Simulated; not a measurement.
`C[SiH2]BBr` + `S=C=CCl` → `S=C=CBBr` + `C[SiH2]Cl`  (formal exchange of groups at a B–Si bond)

Calculated with an electronic-structure code (gas phase, PBE0-D4/def2-TZVP geometries, no zero-point term in ΔE). CCSD(T)/CBS is the MP2 limit (def2-TZVPP, def2-QZVPP) plus CCSD(T) − MP2 in def2-TZVPP, frozen cores. Functionals use def2-TZVPP. B3LYP here is the variant with VWN-RPA as its local correlation; programs differ in this. For Br outer-core shells are correlated without core-valence functions, which leaves a few kJ/mol of doubt a bond. Scalar relativity is left out up to krypton. Each species was taken in one conformer, which may not be the lowest.

```tsv
level	ΔE (kJ/mol)	difference from CCSD(T)/CBS
B3LYP-D4	-271.1	-1.6
B2PLYP	-278.4	-8.9
PBE	-261.8	7.7
r2SCAN	-280.5	-11.0
PBE0	-269.0	0.5
MP2/def2-TZVPP	-287.0	-17.5
MP2/def2-QZVPP	-288.1	-18.6
SCS-MP2/def2-QZVPP	-279.6	-10.1
HF/CBS(def2)	-286.6	-17.1
CCSD/CBS(def2)	-269.8	-0.3
CCSD(T)/CBS	-269.5	0
```

Largest T1 diagnostic among the species: 0.015.

From PBE to PBE0 (25 % exact exchange), in def2-TZVPP and without D4, ΔE moves by −7.1 kJ/mol.

CCSD(T)/CBS has its own doubt, a few kJ/mol and more with outer-core shells, so smaller differences from it don't rank the levels.

Wall times of runs on species here (5 to 10 atoms): PBE0-D4/def2-TZVPP single point (4 runs), 2.4 to 3.1 s each; PBE0-D4/def2-TZVP vibrational analysis (3 runs), 56 s to 1.7 min each. They ran on 2 to 4 threads of Arm Neoverse V1 or Intel Xeon at 2.6 GHz (where recorded). Some hosts were shared, and the program was a development build.
